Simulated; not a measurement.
# Molecular dynamics of BBrFH3

Input:

```yaml
crystal:
  periodic: [false, false, false]
  atoms:
    - { symbol: B, position_ang: [0.010266, -0.190212, 0.0421] }
    - { symbol: F, position_ang: [0.005789, 0.15972, 1.548389] }
    - { symbol: H, position_ang: [1.070895, 0.089439, -0.465164] }
    - { symbol: H, position_ang: [-1.072131, 0.018287, -0.453789] }
    - { symbol: Br, position_ang: [0.083636, -2.318343, 0.575193] }
    - { symbol: H, position_ang: [0.046245, -1.042091, 1.675573] }
basis:
  gaussian: { orbitals: def2-SVP }
hamiltonian:
  xc: pbe
md:
  timestep: 0.5
  n_steps: 200
  ensemble: nve
  temperature: 300.0
  initial_velocities: maxwell_boltzmann
  seed: 5720
```

Launched with:

```bash
$ dft run input.yaml --threads 1 --pin off --max-ram 2048MiB --backend cpu --events-out ev --progress --plain --runs-dir out
```

It starts at the highest image of a converged band, a first-order saddle point between two minima.

Output, in part (one step line in 4, the closing report, with atoms numbered from 0):

```
md step     0: t =     0.00 fs  T =   300.0 K  F+E_penalty+E_count = -73462.92386742 eV  E_kin = 0.155112 eV  conserved = -73462.76875542 eV  (24 SCF iters)
md step     4: t =     2.00 fs  T =   270.9 K  F+E_penalty+E_count = -73462.90878003 eV  E_kin = 0.140062 eV  conserved = -73462.76871820 eV  (27 SCF iters)
md step     8: t =     4.00 fs  T =   200.6 K  F+E_penalty+E_count = -73462.87237992 eV  E_kin = 0.103731 eV  conserved = -73462.76864900 eV  (27 SCF iters)
md step    12: t =     6.00 fs  T =   120.4 K  F+E_penalty+E_count = -73462.83087776 eV  E_kin = 0.062273 eV  conserved = -73462.76860491 eV  (28 SCF iters)
md step    16: t =     8.00 fs  T =    53.2 K  F+E_penalty+E_count = -73462.79608328 eV  E_kin = 0.027525 eV  conserved = -73462.76855812 eV  (28 SCF iters)
md step    20: t =    10.00 fs  T =    21.5 K  F+E_penalty+E_count = -73462.77966231 eV  E_kin = 0.011141 eV  conserved = -73462.76852088 eV  (21 SCF iters)
md step    24: t =    12.00 fs  T =    40.5 K  F+E_penalty+E_count = -73462.78949231 eV  E_kin = 0.020936 eV  conserved = -73462.76855667 eV  (21 SCF iters)
md step    28: t =    14.00 fs  T =    95.4 K  F+E_penalty+E_count = -73462.81795106 eV  E_kin = 0.049344 eV  conserved = -73462.76860683 eV  (28 SCF iters)
md step    32: t =    16.00 fs  T =   163.4 K  F+E_penalty+E_count = -73462.85313812 eV  E_kin = 0.084503 eV  conserved = -73462.76863502 eV  (28 SCF iters)
md step    36: t =    18.00 fs  T =   229.0 K  F+E_penalty+E_count = -73462.88709635 eV  E_kin = 0.118416 eV  conserved = -73462.76868005 eV  (28 SCF iters)
md step    40: t =    20.00 fs  T =   271.6 K  F+E_penalty+E_count = -73462.90916682 eV  E_kin = 0.140451 eV  conserved = -73462.76871611 eV  (28 SCF iters)
md step    44: t =    22.00 fs  T =   276.5 K  F+E_penalty+E_count = -73462.91163909 eV  E_kin = 0.142951 eV  conserved = -73462.76868798 eV  (28 SCF iters)
md step    48: t =    24.00 fs  T =   256.4 K  F+E_penalty+E_count = -73462.90120050 eV  E_kin = 0.132575 eV  conserved = -73462.76862560 eV  (28 SCF iters)
md step    52: t =    26.00 fs  T =   241.6 K  F+E_penalty+E_count = -73462.89349761 eV  E_kin = 0.124934 eV  conserved = -73462.76856353 eV  (28 SCF iters)
md step    56: t =    28.00 fs  T =   263.1 K  F+E_penalty+E_count = -73462.90455531 eV  E_kin = 0.136036 eV  conserved = -73462.76851943 eV  (27 SCF iters)
md step    60: t =    30.00 fs  T =   341.0 K  F+E_penalty+E_count = -73462.94487087 eV  E_kin = 0.176307 eV  conserved = -73462.76856379 eV  (27 SCF iters)
md step    64: t =    32.00 fs  T =   459.9 K  F+E_penalty+E_count = -73463.00642416 eV  E_kin = 0.237768 eV  conserved = -73462.76865592 eV  (27 SCF iters)
md step    68: t =    34.00 fs  T =   590.7 K  F+E_penalty+E_count = -73463.07404668 eV  E_kin = 0.305412 eV  conserved = -73462.76863468 eV  (27 SCF iters)
md step    72: t =    36.00 fs  T =   733.0 K  F+E_penalty+E_count = -73463.14773199 eV  E_kin = 0.378977 eV  conserved = -73462.76875541 eV  (27 SCF iters)
md step    76: t =    38.00 fs  T =   835.3 K  F+E_penalty+E_count = -73463.20076851 eV  E_kin = 0.431884 eV  conserved = -73462.76888473 eV  (25 SCF iters)
md step    80: t =    40.00 fs  T =   859.2 K  F+E_penalty+E_count = -73463.21297072 eV  E_kin = 0.444265 eV  conserved = -73462.76870547 eV  (27 SCF iters)
md step    84: t =    42.00 fs  T =   885.2 K  F+E_penalty+E_count = -73463.22629777 eV  E_kin = 0.457708 eV  conserved = -73462.76858967 eV  (27 SCF iters)
md step    88: t =    44.00 fs  T =   966.5 K  F+E_penalty+E_count = -73463.26843995 eV  E_kin = 0.499739 eV  conserved = -73462.76870140 eV  (26 SCF iters)
md step    92: t =    46.00 fs  T =  1052.9 K  F+E_penalty+E_count = -73463.31314101 eV  E_kin = 0.544400 eV  conserved = -73462.76874076 eV  (27 SCF iters)
md step    96: t =    48.00 fs  T =  1112.3 K  F+E_penalty+E_count = -73463.34372886 eV  E_kin = 0.575091 eV  conserved = -73462.76863823 eV  (27 SCF iters)
md step   100: t =    50.00 fs  T =  1162.2 K  F+E_penalty+E_count = -73463.36966645 eV  E_kin = 0.600893 eV  conserved = -73462.76877371 eV  (27 SCF iters)
md step   104: t =    52.00 fs  T =  1158.1 K  F+E_penalty+E_count = -73463.36761187 eV  E_kin = 0.598805 eV  conserved = -73462.76880675 eV  (27 SCF iters)
md step   108: t =    54.00 fs  T =  1098.1 K  F+E_penalty+E_count = -73463.33640663 eV  E_kin = 0.567769 eV  conserved = -73462.76863720 eV  (27 SCF iters)
md step   112: t =    56.00 fs  T =  1055.2 K  F+E_penalty+E_count = -73463.31419337 eV  E_kin = 0.545589 eV  conserved = -73462.76860470 eV  (25 SCF iters)
md step   116: t =    58.00 fs  T =  1045.1 K  F+E_penalty+E_count = -73463.30904923 eV  E_kin = 0.540368 eV  conserved = -73462.76868156 eV  (27 SCF iters)
md step   120: t =    60.00 fs  T =  1039.1 K  F+E_penalty+E_count = -73463.30581031 eV  E_kin = 0.537255 eV  conserved = -73462.76855576 eV  (27 SCF iters)
md step   124: t =    62.00 fs  T =  1078.1 K  F+E_penalty+E_count = -73463.32592814 eV  E_kin = 0.557406 eV  conserved = -73462.76852211 eV  (27 SCF iters)
md step   128: t =    64.00 fs  T =  1166.9 K  F+E_penalty+E_count = -73463.37209784 eV  E_kin = 0.603342 eV  conserved = -73462.76875612 eV  (27 SCF iters)
md step   132: t =    66.00 fs  T =  1220.9 K  F+E_penalty+E_count = -73463.39999923 eV  E_kin = 0.631250 eV  conserved = -73462.76874968 eV  (27 SCF iters)
md step   136: t =    68.00 fs  T =  1238.4 K  F+E_penalty+E_count = -73463.40894885 eV  E_kin = 0.640284 eV  conserved = -73462.76866437 eV  (27 SCF iters)
md step   140: t =    70.00 fs  T =  1253.1 K  F+E_penalty+E_count = -73463.41663577 eV  E_kin = 0.647898 eV  conserved = -73462.76873777 eV  (27 SCF iters)
md step   144: t =    72.00 fs  T =  1239.0 K  F+E_penalty+E_count = -73463.40936799 eV  E_kin = 0.640633 eV  conserved = -73462.76873489 eV  (27 SCF iters)
md step   148: t =    74.00 fs  T =  1202.6 K  F+E_penalty+E_count = -73463.39030252 eV  E_kin = 0.621774 eV  conserved = -73462.76852862 eV  (27 SCF iters)
md step   152: t =    76.00 fs  T =  1216.6 K  F+E_penalty+E_count = -73463.39761063 eV  E_kin = 0.629010 eV  conserved = -73462.76860105 eV  (27 SCF iters)
md step   156: t =    78.00 fs  T =  1260.4 K  F+E_penalty+E_count = -73463.42038821 eV  E_kin = 0.651690 eV  conserved = -73462.76869828 eV  (27 SCF iters)
md step   160: t =    80.00 fs  T =  1297.5 K  F+E_penalty+E_count = -73463.43950077 eV  E_kin = 0.670871 eV  conserved = -73462.76862970 eV  (27 SCF iters)
md step   164: t =    82.00 fs  T =  1350.0 K  F+E_penalty+E_count = -73463.46669425 eV  E_kin = 0.698013 eV  conserved = -73462.76868084 eV  (26 SCF iters)
md step   168: t =    84.00 fs  T =  1393.9 K  F+E_penalty+E_count = -73463.48951950 eV  E_kin = 0.720699 eV  conserved = -73462.76882016 eV  (27 SCF iters)
md step   172: t =    86.00 fs  T =  1373.8 K  F+E_penalty+E_count = -73463.47903832 eV  E_kin = 0.710316 eV  conserved = -73462.76872188 eV  (27 SCF iters)
md step   176: t =    88.00 fs  T =  1324.5 K  F+E_penalty+E_count = -73463.45343270 eV  E_kin = 0.684834 eV  conserved = -73462.76859868 eV  (27 SCF iters)
md step   180: t =    90.00 fs  T =  1293.0 K  F+E_penalty+E_count = -73463.43723119 eV  E_kin = 0.668555 eV  conserved = -73462.76867620 eV  (27 SCF iters)
md step   184: t =    92.00 fs  T =  1262.4 K  F+E_penalty+E_count = -73463.42129626 eV  E_kin = 0.652695 eV  conserved = -73462.76860151 eV  (27 SCF iters)
md step   188: t =    94.00 fs  T =  1261.3 K  F+E_penalty+E_count = -73463.42068428 eV  E_kin = 0.652127 eV  conserved = -73462.76855748 eV  (27 SCF iters)
md step   192: t =    96.00 fs  T =  1306.5 K  F+E_penalty+E_count = -73463.44419734 eV  E_kin = 0.675503 eV  conserved = -73462.76869403 eV  (28 SCF iters)
md step   196: t =    98.00 fs  T =  1341.3 K  F+E_penalty+E_count = -73463.46227780 eV  E_kin = 0.693502 eV  conserved = -73462.76877575 eV  (26 SCF iters)
md step   200: t =   100.00 fs  T =  1332.2 K  F+E_penalty+E_count = -73463.45745177 eV  E_kin = 0.688796 eV  conserved = -73462.76865586 eV  (24 SCF iters)
Total energy: -73463.45748354 eV, -2699.7322672002 hartree
Atom 0 at    -0.134995     0.648507     0.293382 Å, force     0.708068    -0.280444     0.008815 eV/Å
Atom 1 at     0.052917     1.115473     1.529414 Å, force    -0.345654    -0.011853    -0.304713 eV/Å
Atom 2 at     0.808352     0.029675    -0.196555 Å, force    -0.152121     0.254571     0.035413 eV/Å
Atom 3 at    -1.159089     0.861963    -0.327024 Å, force    -0.141157     0.111380     0.232785 eV/Å
Atom 4 at     0.109390    -2.637453     0.554389 Å, force     0.442469     0.372999    -0.015614 eV/Å
Atom 5 at    -0.976202    -3.538464     0.592151 Å, force    -0.511606    -0.446653     0.043315 eV/Å
Dipole moment:    -0.189599    -0.246641    -0.077139 e Å
```

All steps were run. The conserved energy stayed within 0.045 meV per atom of its start (net change 0.016 meV per atom), so the integration is sound. The kinetic energy rose, since the run started high on the potential surface and went downhill. It ends in pieces (BFH2 + BrH), so much of that is their flight and rotation, not heat. A run of 0.1 ps of so small a system gives no equilibrium averages. The orbitals stay closed-shell, which can raise the energy where a bond breaks towards radicals; this wasn't checked here.

Between its relaxed ends the band would form B1–Br5, F2–H6 and break B1–F2, Br5–H6. These pairs go: B1–Br5 2.20 → 3.31 Å, F2–H6 1.21 → 4.86 Å, B1–F2 1.55 → 1.33 Å, Br5–H6 1.69 → 1.41 Å. In the last frame they stand as before the step (other bonds may differ from the relaxed reactants and products). It ends as BFH2 + BrH. Pairs count as bonded within 1.25 times the sum of covalent radii (0.12 Å more for H–H).

Last frame:

```xyz
6
Properties=species:S:1:pos:R:3
B -0.135 0.648 0.293
F 0.053 1.115 1.529
H 0.808 0.030 -0.197
H -1.159 0.862 -0.327
Br 0.109 -2.638 0.554
H -0.976 -3.538 0.592
```

Time of the run: 4.9 min on 1 thread of Arm Neoverse V2, on a shared host, peak memory 0.15 GiB.
